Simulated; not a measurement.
Reaction (redistribution): `CB(N)P` + `CO[SiH](C)C` → `C[SiH](C)OP` + `CB(C)N`

Isolated molecules relaxed with PBE0-D4/def2-TZVP; ΔE leaves out vibrations. CCSD(T)/CBS adds triple-zeta CCSD(T) − MP2 to the extrapolated MP2 energy (def2 sets, frozen cores). Functionals use def2-TZVPP. Each species was taken in one conformer, which may not be the lowest.

| level | ΔE (kJ/mol) |
| --- | --- |
| PBE0 | -67.9 |
| MP2/CBS(def2) | -80.7 |

Problem. What does CCSD(T)/CBS give? (Estimate.)

Solution. Computed: -76.6 kJ/mol. The listed levels differ from it by 8.7, -4.1 kJ/mol.

Largest T1 diagnostic among the species: 0.013.

In def2-TZVPP, CCSD(T) changes the Hartree–Fock value by +10.5 kJ/mol (the triples alone add +2.5 kJ/mol) and MP2 changes it by +6.4 kJ/mol. From PBE to PBE0 (25 % exact exchange), in def2-TZVPP and without D4, ΔE moves by −3.8 kJ/mol.

CCSD(T)/CBS has its own doubt, a few kJ/mol and more with outer-core shells, so smaller differences from it don't rank the levels.

Wall-clock times of runs on species here (11 to 15 atoms): PBE0-D4/def2-TZVPP single point (4 runs), 3.1 to 15 s each; CCSD(T)/def2-TZVPP single point (4 runs), 93 s to 10 min each. They ran on 2 to 4 threads of AMD EPYC 9R14 or Arm Neoverse V2 (where recorded). Some hosts were shared with other jobs. The program was a development build.
